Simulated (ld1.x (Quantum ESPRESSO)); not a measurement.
## Transferability test, PAW potential for neptunium

ld1.x (Quantum ESPRESSO) 7.5 input, shortened:

```
&input
   title='Np', zed=93., rel=1, dft='PBE', iswitch=3,
   config='[Rn] 5f4 6d1 7s2 7p0'
 /
 &inputp
   pseudotype=3, lpaw=.true., tm=.true., lloc=-2, rcloc=3.20,
   nlcc=.false.,
   which_augfun='PSQ', rmatch_augfun_nc=.true.
 /
8
6S  1  0   2.00   0.00  2.35  2.60  0.0
7S  2  0   2.00   0.00  2.35  2.60  0.0
6P  2  1   6.00   0.00  2.60  3.30  0.0
7P  3  1   0.00   0.00  2.60  3.30  0.0
6D  3  2   1.00   0.00  2.70  3.50  0.0
6D  3  2   0.00   2.15  2.70  3.50  0.0
5F  4  3   4.00   0.00  0.95  1.05  0.0
5F  4  3   0.00   2.30  0.95  1.05  0.0
 &test
   configts(1)='5f4 6s2 6p6 6d1 7s2 7p0'
 /
```

Energies are relative to the spin-unpolarised reference configuration 5f4 6s2 6p6 6d1 7s2 7p0; without spin polarisation the order of configurations can differ from experiment. Not all tests gave a result: test run stopped at test 5 of 7 (negative rho), 1 before it not solved. Left out of the table: 5f4 6s2 6p6 6d0 7s0 7p0 (solver errors, printed error -1069 eV).

```tsv
valence configuration	charge	ΔE all-electron (eV)	error AE − PS (meV)
5f4 6s2 6p6 6d1 7s1 7p0	+1	6.817	-3.6
5f4 6s2 6p6 6d1 7s0 7p0	+2	19.071	-9.6
5f4 6s2 6p6 6d1 7s1.5 7p0	+0.5	2.765	-1.6
```

Levels in the configuration 5f4 6s2 6p6 6d1 7s0 7p0:

```
level  all-electron (eV)  pseudo (eV)
   5f            -17.506      -17.492
   6s            -63.279      -63.272
   6p            -37.255      -37.249
   6d            -14.312      -14.314
```

Run time: the run behind this needed 3 s (wall time) on one thread (processor not recorded).
